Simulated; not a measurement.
Cost and result for the atomization energy of C2H7AlFN (12 atoms, 11 bonds).

```xyz
12

C    -1.4697   -0.3197   -0.5081
C    -0.1874    0.2019   -0.0016
N    -0.1162    1.4598    0.2773
F     1.9269   -1.4930   -1.1760
Al    1.5853   -0.8410    0.3359
H    -2.2652    0.4263   -0.6114
H    -1.8018   -1.1268    0.1516
H    -1.2814   -0.7975   -1.4748
H     0.7741    1.8252    0.6069
H    -0.8940    2.1059    0.1793
H     1.2660   -1.9063    1.4866
H     2.4633    0.4651    0.7344
```

The species carries charge 0 and has multiplicity 1. The bonds changed during the relaxation, so this is another structure than the one it started from. The structure was optimised at the PBE0-D4/def2-TZVP level. It is one conformer, not always the lowest. Program: an electronic-structure code. All runs use 4 threads of an Arm Neoverse V1 on a shared host. Times are those of one run each, without the atoms' runs, and a repeat can differ threefold. Electronic energies, without spin–orbit coupling; frozen cores. CCSD(T)/CBS adds CCSD(T) − MP2 in def2-TZVPP to the MP2 limit, and its time is that of the two runs behind it. T1 = 0.014. B3LYP takes the VWN-RPA correlation (the form of Gaussian; ORCA's B3LYP/G).

CCSD(T)/CBS is a level of theory with its own doubt, some kJ/mol a heavy atom from the limit and from the frozen cores, so smaller differences don't rank the functionals.

| level | functions | wall time | atomization (kcal/mol) | difference from CCSD(T)/CBS | per bond |
| --- | --- | --- | --- | --- | --- |
| PBE-D4/def2-TZVPP (with forces) | 264 | 2.7 s | 1052.5 | 15.2 | 1.4 |
| PBE0-D4/def2-TZVPP | 264 | 3 s | 1033.7 | -3.6 | -0.3 |
| B3LYP-D4/def2-TZVPP (with forces) | 264 | 4.7 s | 1038.5 | 1.2 | 0.1 |
| r2SCAN-D4/def2-TZVPP (with forces) | 264 | 5 s | 1036.5 | -0.8 | -0.1 |
| B2PLYP/def2-TZVPP | 264 | 6 s | 1026.3 | -11.0 | -1.0 |
| ωB97X-V/def2-TZVPP | 264 | 8.5 s | 1039.5 | 2.2 | 0.2 |
| ωB97M-V/def2-TZVPP (with forces) | 264 | 12 s | 1039.8 | 2.5 | 0.2 |
| MP2/def2-QZVPP | 508 | 25 s | 1037.8 | 0.5 | 0.0 |
| CCSD(T)/def2-TZVPP | 264 | 3.3 min | 1009.4 | -27.9 | -2.5 |
| CCSD(T)/CBS(def2) | – | 3.7 min | 1037.3 | 0.0 | 0.0 |

From PBE to PBE0 (25 % exact exchange), in def2-TZVPP and without D4, the atomization energy moves by −18.0 kcal/mol: exact exchange takes away binding that semilocal exchange gives to molecules. The D4 term adds +8.1 kcal/mol with B3LYP and +4.3 kcal/mol with PBE0; it sums over pairs of atoms, weighted by their polarisabilities, and B3LYP, whose exchange is more repulsive, gets the larger term. In def2-TZVPP, CCSD(T) changes the Hartree–Fock value by +250.8 kcal/mol (the triples alone add +13.7 kcal/mol) and MP2 changes it by +262.5 kcal/mol; breaking electron pairs costs correlation energy, which Hartree–Fock lacks.
